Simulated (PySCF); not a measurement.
From one molecule to another.

First species: C2H8P2Si.
SMILES: `C/C([SiH3])=P\P`

Second species: C7H8N2.
SMILES: `CCC/C(C#N)=C\C#N`

Levels: wB97X-D/def2-SVPD for dipole moment, HOMO energy, LUMO energy, HOMO–LUMO gap, static isotropic polarisability and electronic spatial extent ⟨r²⟩ about the centre of nuclear charge; TDDFT wB97X-D/def2-SVPD for lowest singlet excitation; TDA wB97X-D/def2-SVPD for lowest triplet excitation (Tamm–Dancoff); GFN2-xTB for rotational constant A and rotational constant C. Geometries: GFN2-xTB. All species are isolated and taken at one optimised geometry, non-relativistic unless stated; the electronic structure was computed with PySCF and density fitting.

The conformers computed, where there is a choice (atom-mapped SMILES and torsion angles):
- `[CH3:1]/[C:2]([SiH3:3])=[P:4]\[PH2:5]`: H–P5–P4–C2 48°, H–P5–P4–C2 -44°
- `[CH3:1][CH2:2][CH2:3]/[C:4]([C:5]#[N:6])=[CH:7]\[C:8]#[N:9]`: C1–C2–C3–C4 180°, C2–C3–C4–C5 79°

Problem. Which has the higher ⟨r²⟩?

Solution. The second: 1440 bohr² against 1125 bohr², a difference of 315 bohr².

Problem. Which of the two has the higher S1 energy, and by how much?

Solution. The second: 5.46 eV against 3.80 eV, a difference of 1.66 eV.

Problem. Which has the higher HOMO energy?

Solution. The first: -9.07 eV against -10.23 eV, a difference of 1.16 eV.

Problem. Which has the higher static isotropic polarisability?

Solution. The first: 107.0 au against 94.2 au, a difference of 12.8 au.

Problem. Which of the two has the higher HOMO–LUMO gap, and by how much?

Solution. The second: 9.11 eV against 8.66 eV, a difference of 0.45 eV.

Problem. Which has the higher dipole moment?

Solution. The first: 2.15 D against 1.36 D, a difference of 0.79 D.

Problem. Which has the higher rotational constant A?

Solution. The first: 5.474 GHz against 1.561 GHz, a difference of 3.913 GHz.

Problem. Which has the higher T1 energy?

Solution. The second: 3.18 eV against 2.61 eV, a difference of 0.57 eV.

On the first: The principal polarisabilities are 77.8, 99.2 and 144.0 au; their mean is the isotropic value. S1 lies 4.86 eV below the HOMO–LUMO gap; its leading configuration is HOMO→LUMO, weight 0.92.

On the second: In wavenumbers S1 is 44000 cm⁻¹ (1 eV = 8065.54 cm⁻¹). No computed singlet falls in the visible range (750 to 380 nm, 1.65 to 3.26 eV); S1 lies 2.20 eV above its blue end.

Timing: of two timed runs behind this (TDDFT wB97X-D/def2-SVPD; inputs of 13 to 17 atoms), the shorter needed 43 s of wall time and the longer 77 s, on one thread of Intel Xeon at 2.5 GHz (where recorded). Some hosts were shared with other jobs, which can slow a run.
